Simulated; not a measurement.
The curium ion Cm2+ inside a hard spherical wall (all orbitals vanish at R), configuration held at [Rn] 5f8 and not refilled when levels cross. All-electron calculation, scalar-relativistic Kohn-Sham, PBE, spin-polarised, spherical densities, finite nucleus; open shells are filled with parallel spins first (spin-orbit coupling, left out, can overturn this in heavy ions); Fermi nuclear charge, rms radius 5.8153 fm. Program: a radial shooting solver on a logarithmic mesh with Libxc functionals. Eigenvalues in eV for spin up, with the zero of energy where the potential of the charges vanishes at infinity; a dash marks a level that is unbound or too diffuse for the functional's potential to be trusted. A positive occupied level is held by the wall or, in an anion where self-interaction has pushed it up, behind a barrier. The pressure on the wall is -dE/dV.

R (bohr)  E (hartree)  kinetic (hartree)    e(5d)    e(6s)    e(6p)    e(5f)  e(7s, empty)  e(6d, empty)  pressure (GPa)
free      -31198.8672          37331.970  -131.25  -67.611  -38.093  -18.099       -15.223       -13.578               0
12        -31198.8672          37331.970  -131.25  -67.611  -38.093  -18.099       -15.223       -13.578        < 0.0001
10        -31198.8672          37331.970  -131.25  -67.610  -38.093  -18.099       -15.221       -13.578        < 0.0001
8         -31198.8671          37331.970  -131.24  -67.609  -38.091  -18.097       -15.193       -13.566         0.00155
6         -31198.8660          37331.981  -131.18  -67.555  -38.045  -18.038       -14.653       -13.346           0.151
5         -31198.8578          37332.055  -130.89  -67.325  -37.842  -17.779       -13.010       -12.648            1.91
3.5       -31198.5780          37334.068  -126.99  -64.251  -34.706  -14.196         1.920        -5.863             132
2         -31185.8279          37393.834  -82.067  -18.793   24.677   31.880        178.09        83.230           21400
1.5       -31139.3224          37575.180   -9.295   100.32   177.41   117.87        520.84        274.90          205000

Time and hardware: 9 timed runs behind this took 0.36 to 0.51 s of wall time each (median 0.44 s), on one thread (processor not recorded).
